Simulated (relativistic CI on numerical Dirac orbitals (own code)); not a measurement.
# Cn⁸⁰⁺: sensitivity of the levels to the model

Base calculation: Dirac-Coulomb-Breit CI, orbitals from a KLI potential per configuration, QED by a radiative potential, unscaled Slater integrals.

Configurations in the expansion (outside the closed core [Ar] 3d10): 4s2.4p2, 4s2.4p.4d, 4s.4p3, 4s2.4d2, 4s2.4p.4f, 4p4, 4s.4p2.4d, 4s2.4f2, 4s.4p2.4f, 4s2.4d.4f, 4p2.4d2, 4s.4p.4d2, 4p2.4f2, 4p3.4d, 4s.4p.4d.4f, 4p3.4f, 4s2.4d.5s, 4s2.4p.5s, 4s.4p.4f2, 4s2.4f.5s, 4p2.4d.4f, 4s2.4p.5p, 4s.4p.4d.5s, 4p3.5s, 4s2.4p.5d, 4s.4p2.5s, 4s.4p.4f.5s, 4s2.4p.5f, 4s2.4p.5g, 4s2.5s2, 4p2.4d.5s, 4s.4p2.5p, 4p2.4f.5s, 4s2.4p.6s, 4s.4p2.5d, 4s.4p2.5f. Levels of other configurations are missing.

Variants: (1) valence Slater integrals scaled by 0.9; (2) QED terms removed; (3) only the first 3 configurations. Shifts of the energy above 4s2.4p2 3P_0, in eV, for the lowest level and the first level of each name with at least 55 % of one term (blank where a level changes its place among those of its configuration and J or its character, or is not in the variant):

```csv
Level,Base,Δ(1),Δ(2),Δ(3)
4s2.4p2 3P_0,0.00,0.00,0.00,0.00
4s2.4p2 3P_1,947.78,+1.00,+0.23,+0.10
4s2.4p2 1D_2,954.69,+0.33,+0.23,+0.56
4s2.4p.4d 3F°_2,1242.23,+2.12,+2.25,-0.54
4s2.4p.4f 3G_3,1740.16,+1.10,+2.41,
4s2.4p2 3P_2,1909.27,+1.04,+0.50,+1.93
4s2.4p2 1S_0,1925.40,-0.44,+0.51,+3.09
4s.4p3 3D°_3,2113.15,+1.95,+6.44,-0.34
4s.4p3 3P°_0,2121.59,+1.46,+6.30,+0.58
4s.4p3 1D°_2,2138.76,-0.02,+6.20,+0.88
4s2.4p.4d 3P°_0,2224.53,-0.40,+2.73,+1.70
4p4 3P_2,2348.14,+2.66,+11.82,
4s2.4p.4d 3F°_4,2371.43,+2.30,+2.22,+0.89
4s.4p2.4d 5D_0,2385.98,+3.80,+9.01,
4s2.4p.4d 3D°_3,2402.32,-0.90,+2.26,+2.21
4s2.4p.4d 1P°_1,2408.89,-1.41,+2.25,+2.38
4s.4p2.4d 3F_2,2420.63,+1.31,+8.38,
4s.4p2.4d 3P_0,2461.10,-2.48,+8.36,
4s2.4d2 3F_2,2533.74,-0.76,+4.89,
4s2.4d2 3P_0,2551.38,-2.43,+4.89,
4s.4p2.4d 3G_5,2571.73,+2.75,+8.16,
```

At this charge energies of transitions that change n are usually good to better than 1 %, and those within a shell (Δn = 0) to a few per cent.

Ionisation energy from the two ground configurations alone: base 7647.08 eV; QED terms removed 7649.14 eV.

LS names give the leading component of a level, which can be under half, so a name can repeat, a term be missing and a line seem to break the LS rules.

Cost: 4 timed runs behind this took 0.15 to 3.6 s of wall time each, on one thread (processor not recorded).
